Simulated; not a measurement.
Results of a calculation; reference values are marked as such.
All-electron atom: U LXXXVI in [He] 2s2 2p3.

Code: a radial shooting solver on a logarithmic mesh with Libxc functionals. Model: scalar-relativistic Kohn-Sham, PBE, spin-polarised, spherical densities, finite nucleus; open shells are filled with parallel spins first (spin-orbit coupling, left out, can overturn this in heavy ions); Fermi nuclear charge, rms radius 5.8571 fm.

Energy parts (eV):
part                      energy
total                 -412127.60
kinetic                525052.77
electron-nucleus      -949482.88
Hartree                 16076.32
exchange-correlation    -3773.81

Orbitals (lengths in bohr, moments of r in powers of bohr; r(90%) holds 90 % of the orbital's charge):
orbital  occ.  eigenvalue (eV)      <r^2>  r(90%)       <r^4>
1s up       1        -126335.4  0.0002609  0.0252   1.940e-07
1s down     1        -126267.3  0.0002606  0.0252   1.936e-07
2s up       1        -31058.65   0.003714  0.0871  0.00002384
2s down     1        -30933.55   0.003726  0.0872  0.00002401
2p up       3        -27508.21   0.003248  0.0840  0.00002064
2p down     0        -27368.84   0.003263  0.0842  0.00002085

The highest occupied level is 2p up at -27508 eV. Summed over all electrons, <r^2> = 0.01771 bohr^2, which gives a Langevin (diamagnetic) susceptibility term of -0.014 x 10^-6 cm^3/mol. For comparison, the ionisation energy in NIST's Atomic Spectra Database is 26590 eV (theoretical). In exact Kohn-Sham theory the highest level is minus the ionisation energy; the functional's error, spin-orbit coupling or QED terms that a run lacks, the filling of open shells and the uncertainty of a tabulated value can all part the two. The electron density at the nucleus is 6.555e+06 e/bohr^3 (large components only).

Run on one thread of a shared host, so times are rough (Intel(R) Xeon(R) Platinum 8488C): 0.07 s of CPU time, 0.08 s wall, 13 iterations on 2189 mesh points.
